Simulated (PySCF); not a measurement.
Compound: BMe2(k2-BH4), C₂H₁₀B₂.
Structure used (PBE0-D3(BJ)/def2-SVP), in Å, numbered top down from 1:
```xyz
14
C2H10B2 angstrom
B      0.042   -0.043    0.033
C     -0.239   -0.502    1.521
H     -0.265   -1.603    1.579
H     -1.178   -0.115    1.942
H      0.589   -0.183    2.176
C      1.358   -0.478   -0.732
H      1.431   -1.577   -0.766
H      2.245   -0.132   -0.176
H      1.428   -0.097   -1.761
B     -1.154    0.996   -0.802
H     -2.153    1.327   -0.213
H     -0.940    1.347   -1.935
H     -1.058   -0.299   -0.747
H     -0.127    1.316   -0.073
```

The closed-shell ground state was solved at several levels (PySCF, density fitting, gas phase, non-relativistic).

```json
{"level": "KT2/pcSseg-1", "basis functions": "118", "total energy (Eh)": "-134.3013", "HOMO (eV)": "-7.57", "LUMO (eV)": "-1.30", "gap (eV)": "6.27", "dipole (D)": "0.98"}
{"level": "PBE0/pcSseg-1", "basis functions": "118", "total energy (Eh)": "-131.7321", "HOMO (eV)": "-8.91", "LUMO (eV)": "-0.35", "gap (eV)": "8.56", "dipole (D)": "0.98"}
{"level": "B3LYP/pcJ-1", "basis functions": "208", "total energy (Eh)": "-131.9579", "HOMO (eV)": "-8.72", "LUMO (eV)": "-0.54", "gap (eV)": "8.18", "dipole (D)": "0.95"}
```

(1) What might CAM-B3LYP/def2-SVPD (160 basis functions) give for the same quantities?

(2) Over all these levels, which gives the widest orbital gap and which the narrowest?

(3) How far do the dipole and the HOMO energy spread over the levels?

Answers

(1) Total energy -131.7442 Eh, HOMO -10.36 eV, LUMO 0.76 eV, gap 11.12 eV, dipole 0.94 D.

(2) CAM-B3LYP/def2-SVPD (range-separated hybrid) has the widest, 11.12 eV, and KT2/pcSseg-1 (GGA) the narrowest, 6.27 eV. Functional and basis both differ between the two, so the spread mixes both effects.

(3) The dipole runs from 0.94 to 0.98 D (mean 0.97 D) and the HOMO from -10.36 to -7.57 eV.

Wall times with 14 atoms in the input: KT2/pcSseg-1 NMR shielding, 14 s; PBE0/pcSseg-1 NMR shielding, 20 s; B3LYP/pcJ-1 indirect spin-spin coupling, 31 s; TDDFT CAM-B3LYP/def2-SVPD, 1.9 min. They ran on one thread of Intel Xeon at 2.7 GHz. Each time covers all that its run computed. The hosts were shared, so the times are rough.
